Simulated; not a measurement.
Someone proposes this structure and relaxes it. [OH3]+, start shape: pyramidal, angles summing to 284°.

```xyz
4

O      0.0000     0.0000     0.4071
H      0.8686     0.0000    -0.1357
H     -0.4343     0.7523    -0.1357
H     -0.4343    -0.7523    -0.1357
```
Charge +1, spin multiplicity 1.

Problem. What does the optimisation end at, by frozen-core CCSD(T)/def2-TZVP, restricted?

Solution. After 6 energy evaluations the energy has fallen by 11.3 kcal/mol and the intended bonds are there, in a shape that is pyramidal, angles summing to 337°. The end point (C3v): minimum.

Final distances O1–H2 0.981 Å, O1–H3 0.981 Å, O1–H4 0.981 Å; angles at O1 112, 112, 112°.

Bonds are judged by distance (1.2 times the sum of covalent radii, 1.32 for bridging hydrogen, 1.5 where pieces are held stiffly; atoms across a flat four-ring of two O, N, S or halogen bridges, and doubly bridged s-block atoms, are not joined).
